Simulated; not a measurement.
`CCB(S)O[SiH3]` + `CCC(=O)OC` → `CB(S)O[SiH3]` + `CCOC(=O)CC`  (formal exchange of groups at a B–C bond)

Gas-phase electronic energies from the program, PBE0-D4/def2-TZVP geometries. CCSD(T)/CBS adds triple-zeta CCSD(T) − MP2 to the extrapolated MP2 energy (def2 sets, frozen cores). DFT in def2-TZVPP. B3LYP here is the variant with VWN-RPA as its local correlation; programs differ in this. One conformer a species, not always the lowest.

`CCB(S)O[SiH3]`:

Z-matrix (Å, degrees):
```
C
C 1 1.523
H 1 1.092 2 111.6
H 1 1.092 2 111.3 3 120.4
H 1 1.092 2 111.2 3 -120.4
B 2 1.572 1 115.0 3 -179.9
H 2 1.098 1 110.3 3 -57.4
H 2 1.098 1 110.4 3 57.4
O 6 1.356 2 120.2 1 0.7
S 6 1.829 2 121.5 1 -179.4
Si 9 1.648 6 139.2 2 179.5
H 10 1.342 6 95.8 2 -0.1
H 11 1.485 9 111.0 6 3.0
H 11 1.482 9 108.0 6 -117.7
H 11 1.482 9 107.8 6 123.5
```

`CCC(=O)OC`:

Z-matrix (Å, degrees):
```
C
C 1 1.514
H 1 1.091 2 110.5
H 1 1.091 2 111.0 3 120.4
H 1 1.091 2 111.0 3 -120.3
C 2 1.503 1 112.9 3 -179.8
H 2 1.095 1 111.6 3 -58.8
H 2 1.094 1 111.7 3 58.9
O 6 1.341 2 111.0 1 -179.2
O 6 1.201 2 125.7 1 0.8
C 9 1.423 6 115.3 2 -179.9
H 11 1.088 9 105.9 6 179.8
H 11 1.091 9 110.7 6 -60.5
H 11 1.091 9 110.7 6 60.1
```

`CB(S)O[SiH3]`:

Cartesian coordinates in Å:
```
C 0.110 -2.147 -0.056
B 0.351 -0.611 -0.237
S 1.737 -0.089 -1.297
O -0.472 0.267 0.392
Si -0.776 1.873 0.546
H 0.156 -2.404 1.008
H -0.900 -2.404 -0.390
H 0.820 -2.778 -0.592
H 1.598 1.241 -1.169
H -1.036 2.149 1.977
H 0.380 2.690 0.087
H -1.968 2.214 -0.268
```

`CCOC(=O)CC`:

Cartesian coordinates in Å:
```
C 1.773 1.577 -1.287
C 1.791 0.999 0.107
O 1.041 -0.219 0.179
C -0.280 -0.097 0.373
O -0.844 0.958 0.498
C -0.941 -1.447 0.417
C -2.438 -1.366 0.633
H 2.147 0.852 -2.013
H 0.762 1.872 -1.569
H 2.411 2.463 -1.329
H 1.386 1.708 0.831
H 2.801 0.717 0.407
H -0.450 -2.026 1.205
H -0.694 -1.961 -0.517
H -2.671 -0.863 1.572
H -2.919 -0.801 -0.166
H -2.874 -2.366 0.659
```

(1) Is it downhill or uphill in electronic energy at CCSD(T)/CBS, and by how much? (An estimate is asked.)

(2) What do these levels give: PBE-D4, r2SCAN-D4, PBE, B3LYP, HF/def2-TZVPP, MP2/def2-TZVPP, SCS-MP2/def2-TZVPP, CCSD/def2-TZVPP, MP2/def2-QZVPP, SCS-MP2/def2-QZVPP, MP2/CBS(def2), CCSD/CBS(def2)? (Best estimate.)

Largest T1 diagnostic among the species: 0.013.

## Answers

(1) The calculation gave: Downhill: ΔE = -4.5 kcal/mol.

(2) The calculation gave: PBE-D4 -4.8, r2SCAN-D4 -5.0, PBE -5.0, B3LYP -4.9, HF/def2-TZVPP -4.4, MP2/def2-TZVPP -4.3, SCS-MP2/def2-TZVPP -4.1, CCSD/def2-TZVPP -4.3, MP2/def2-QZVPP -4.4, SCS-MP2/def2-QZVPP -4.2, MP2/CBS(def2) -4.4, CCSD/CBS(def2) -4.4 kcal/mol.

Wall times of runs on species here (12 to 17 atoms): PBE-D4/def2-TZVPP single point (4 runs), 2.8 to 8.5 s each on 2 to 4 threads, plus one NVIDIA H100 GPU for 2 of the runs; r2SCAN-D4/def2-TZVPP single point (4 runs), 2.9 to 15 s each on 2 to 4 threads, plus one NVIDIA H100 GPU for 2 of the runs; CCSD(T)/def2-TZVPP single point (4 runs), 6 s to 3.6 min each on 2 to 4 threads, plus one NVIDIA H100 GPU for 3 of the runs; PBE0-D4/def2-TZVP vibrational analysis (2 runs), 2.1 to 3.1 min each on 2 to 4 threads, plus one NVIDIA H100 GPU for one of the runs. They ran on AMD EPYC 7R13 or Arm Neoverse V1 (where recorded). Some hosts and some GPUs were shared with other jobs. The program was a development build.
